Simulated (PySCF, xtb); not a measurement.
trans-1,3,3,3-tetrafluoropropene cation (C3H2F4), SMILES F/C=C/C(F)(F)F (connectivity only; charge and spin as stated), charge +1, multiplicity 2.

Harmonic wavenumbers (cm⁻¹) from xtb with GFN2-xTB at its own minimum, in rising order: 65, 143, 156, 321, 357, 374, 485, 498, 601, 746, 802, 857, 900, 1084, 1126, 1178, 1194, 1240, 1441, 2872, 2919.

Task: What does PySCF with PBE-D3(BJ)/def2-SVP give at its own minimum? (An estimate is asked for; the answer gives what the named calculation found.)

Result: 32, 136, 170, 298, 352, 392, 513, 536, 675, 764, 873, 917, 1110, 1120, 1203, 1236, 1271, 1319, 1546, 3098, 3113. Paired by order, the mean absolute difference is 69 cm⁻¹ and the zero-point energies are 27.7 and 29.6 kcal/mol.
